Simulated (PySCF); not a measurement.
ClMg (SMILES [Mg+][Cl]), charge +1, singlet, at a GFN2-xTB geometry (such geometries of metal compounds can be far from the true shape). Base run: DF-M062X/def2-TZVPD (PySCF).

PySCF was given this input:
```python
from pyscf import gto, scf, dft
import numpy

mol = gto.Mole()
mol.atom = '''
    Mg   -0.00000000   -0.00000000   -1.21080290
    Cl    0.00000000    0.00000000    0.85468440
'''
mol.basis = 'def2-tzvpd'
mol.charge = 1
mol.verbose = 4
mol.build()
print('smallest overlap eigenvalue', numpy.linalg.eigvalsh(mol.intor('int1e_ovlp'))[0])

mf = dft.RKS(mol)
mf.xc = 'm062x'
mf = mf.density_fit(auxbasis='def2-universal-jkfit')
mf.kernel()
```

Each row names what was changed in the base input (with any setting that the change needs). In the remove_linear_dep_ rows, lindep was set to the same value as threshold.

| change | ΔE vs base (µEh) | basis functions | orbitals kept | SCF cycles | outcome |
|---|---|---|---|---|---|
| base | 0.0 | 81 | 81 | 9 | converged |
| remove_linear_dep_ threshold = 1e-2 | - | 81 | - | 50 | not converged |
| remove_linear_dep_ threshold = 1e-3 | 0.0 | 81 | 81 | 9 | converged |
| remove_linear_dep_ threshold = 1e-5 | 0.0 | 81 | 81 | 9 | converged |
| remove_linear_dep_ threshold = 1e-6 | 0.0 | 81 | 81 | 9 | converged |
| remove_linear_dep_ threshold = 1e-4 | 0.0 | 81 | 81 | 9 | converged |
| remove_linear_dep_ threshold = 1e-8 | 0.0 | 81 | 81 | 9 | converged |
| cart = on | ___ | ___ | ___ | 9 | converged |

Question: What belongs in the gaps?

Answer: 
- cart = on, ΔE vs base (µEh): -2914
- cart = on, basis functions: 90
- cart = on, orbitals kept: 90
